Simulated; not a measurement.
[CoH(CN)5]3- (C5HCoN5³⁻). Charge -3, multiplicity 3. Geometry PBE-D4/def2-SVP, loosely relaxed; atoms count from 1.

Cartesian coordinates in Å:
```
Co -0.732 -1.853 1.145
H -1.051 -0.389 0.873
C 0.800 -2.778 0.379
N 1.733 -3.340 -0.088
C -1.836 -2.087 -0.377
N -2.537 -2.198 -1.327
C 0.246 -1.084 2.574
N 0.842 -0.571 3.463
C -1.812 -2.994 2.295
N -2.474 -3.684 2.997
C 3.202 11.045 -6.010
N 3.620 9.933 -5.924
```

A multiply charged anion in the gas phase is held together partly by the finite basis. The highest occupied level of the charge -3 triplet lies above zero (up to 1.16 eV). The electron is either unbound and held by the finite basis, or the level is raised by self-interaction error. The geometry of the charge -3 triplet is only loosely relaxed. In the triplet geometry the species has come apart into loosely held pieces.

Estimate the Mulliken populations from the PBE0/def2-TZVPD orbitals of the program.


```
atom  charge (e)  spin (α − β)  d electrons
 Co1       -0.80          1.90         7.54
  H2       -0.01         -0.01            –
  C3        0.06          0.01            –
  N4       -0.57          0.08            –
  C5        0.50         -0.08            –
  N6       -0.59          0.04            –
  C7        0.50         -0.08            –
  N8       -0.59          0.04            –
  C9        0.06          0.01            –
 N10       -0.58          0.08            –
 C11       -0.62          0.00            –
 N12       -0.38          0.00            –
```
Mulliken values depend strongly on the basis. With diffuse functions, as here, like atoms can get unlike values, and bond orders can come out too low or too high.

Where does the spin sit?

Summed by element: Co 1.90, H -0.01, C -0.13, N 0.24, of 2 unpaired in all. Largest on single atoms: Co1 1.90, N4 0.08, N10 0.08.

And the Mayer bond orders between heavy atoms (over 0.3)?

Co1–C3 0.93 (1.95 Å); Co1–C5 0.66 (1.89 Å); Co1–C7 0.66 (1.89 Å); Co1–C9 0.92 (1.95 Å); C3–N4 2.03 (1.19 Å); C5–N6 1.91 (1.19 Å); C7–N8 1.91 (1.19 Å); C9–N10 2.01 (1.19 Å); C11–N12 2.61 (1.19 Å).
